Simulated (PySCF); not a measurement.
One of the candidates below gave these computed data.

All candidates are C6H8S.

| technique | computed result |
| --- | --- |
| Polarisability | 91.3 au [PBE0/def2-SVPD] |
| 1H NMR | chemical shifts (computed TMS as zero) by class: 4.26 (1 H), 3.21 (3 H), 1.88 (1 H), 1.53 (3 H) ppm [GIAO PBE0/pcSseg-1] |
| 13C NMR | chemical shifts (computed TMS as zero) by class: 276.0 (1 C), 90.1 (1 C), 80.4 (1 C), 52.6 (1 C), 37.3 (1 C), 23.6 (1 C) ppm [GIAO PBE0/pcSseg-1] |
| UV, strongest line | among the 6 lowest singlet transitions: S4 at 5.80 eV (214 nm, f = 0.254) [TDDFT PBE0/def2-SVPD] |
| NMR, other nuclei | isotropic shieldings of nuclei other than C and H, by class: -524 (1 S) ppm [GIAO PBE0/pcSseg-1] |
| Rotational structure | rotational constants A, B, C: 3.161, 1.445, 1.348 GHz [GFN2-xTB] |

Electronic properties: PySCF, gas phase, density fitting. Levels stand in brackets. One conformer (not necessarily the lowest) at the GFN2-xTB geometry, without solvent, vibrations or thermal averaging. NMR classes are plain means over equivalent atoms (diastereotopic ones count apart unless rotation or inversion swaps them), as if these changed places fast.

Question: Which candidate is it?
A. `C=CC#CCSC`
B. `C#CC1(CS)CC1`
C. `CCc1cccs1`
D. `C#C[C@@H]1CCSC1`
E. `C#C[C@@H](C)C(C)=S`

Answer: E. It is `C#C[C@@H](C)C(C)=S`. Numbering: `[CH:1]#[C:2][C@@H:3]([CH3:4])[C:5]([CH3:6])=[S:7]`. Its formula, C6H8S, gives 3 degrees of unsaturation: 0 rings and 3 π bonds in the structure found. 6 carbons fall into 6 classes; from least to most shielded: thiocarbonyl carbon [C5] (276.0 ppm), alkyne carbon [C2] (90.1 ppm), terminal alkyne carbon [C1] (80.4 ppm), propargylic carbon [C3] (52.6 ppm), methyl carbon [C6] (37.3 ppm), methyl carbon [C4] (23.6 ppm). Hydrogen classes from least to most shielded: 1 H on a propargylic carbon, C3 (4.26 ppm), 3 H on a methyl carbon, C6 (3.21 ppm, a mean of values up to 1.0 ppm apart in this geometry), 1 H on a terminal alkyne carbon, C1 (1.88 ppm), 3 H on a methyl carbon, C4 (1.53 ppm, a mean of values up to 0.5 ppm apart in this geometry). The other shieldings belong to: -524 ppm, thiocarbonyl sulfur [S7]. The optimised geometry has point group C1 and is an asymmetric top.

The others, at the same levels:
- `C#C[C@@H]1CCSC1` fails: its computed 13C shifts are 88.7 (1 C), 76.6 (1 C), 42.5 (1 C), 41.6 (1 C), 36.5 (1 C), 36.2 (1 C) ppm, 1H shifts are 3.01 (1 H), 2.97 (1 H), 2.92 (1 H), 2.86 (1 H), 2.58 (1 H), 2.26 (1 H), 1.72 (1 H), 1.55 (1 H) ppm and rotational constant A is 5.426 GHz (against 3.161 GHz).
- `CCc1cccs1` fails: its computed 13C shifts are 159.3 (1 C), 132.4 (1 C), 130.6 (1 C), 127.8 (1 C), 29.1 (1 C), 23.4 (1 C) ppm, 1H shifts are 7.05 (1 H), 6.98 (1 H), 6.91 (1 H), 2.89 (2 H), 1.30 (3 H) ppm and rotational constant A is 4.429 GHz (against 3.161 GHz).
- `C=CC#CCSC` fails: its computed 13C shifts are 135.9 (1 C), 125.5 (1 C), 97.2 (1 C), 90.3 (1 C), 27.8 (1 C), 19.4 (1 C) ppm, 1H shifts are 6.12 (1 H), 6.05 (1 H), 5.81 (1 H), 3.30 (2 H), 2.26 (3 H) ppm and strongest line among the 6 lowest singlet transitions is S3 at 5.33 eV (232 nm, f = 0.341) (against S4 at 5.80 eV).
- `C#CC1(CS)CC1` fails: it has 5 carbon classes against 6; its computed 13C shifts are 92.0 (1 C), 73.2 (1 C), 41.7 (1 C), 18.8 (2 C), 18.2 (1 C) ppm, 1H shifts are 2.52 (2 H), 1.59 (1 H), 1.35 (1 H), 0.96 (2 H), 0.56 (2 H) ppm and strongest line among the 6 lowest singlet transitions is S2 at 6.11 eV (203 nm, f = 0.031) (against S4 at 5.80 eV).

Each candidate is one conformer, not necessarily the lowest. Dipoles, sizes and rotational constants follow the conformer. The torsions of the flexible species, by atom-mapped SMILES:
- `[CH:1]#[C:2][C@@H:3]([CH3:4])[C:5]([CH3:6])=[S:7]`: C2–C3–C5–C6 -63°
- `[CH3:1][CH2:2][c:3]1[cH:4][cH:5][cH:6][s:7]1`: C1–C2–C3–C4 107°
- `[CH2:1]=[CH:2][C:3]#[C:4][CH2:5][S:6][CH3:7]`: C4–C5–S6–C7 -63°
- `[CH:1]#[C:2][C:3]1([CH2:4][SH:5])[CH2:6][CH2:7]1`: C2–C3–C4–S5 -64°, H–S5–C4–C3 -53°

The conformers of `C#C[C@@H]1CCSC1` aren't listed.

Run times: 10 timed runs behind this (inputs of 15 atoms) took 20 to 73 s of wall time each (median 33 s), on one thread of AMD EPYC or Arm Neoverse V1 (where recorded). Among them: PBE0/pcSseg-1 NMR shielding (5 runs), 20 to 52 s each; TDDFT PBE0/def2-SVPD (3 runs), 29 to 73 s each. Each time covers all that its run computed. Some hosts were shared, so the times are rough.
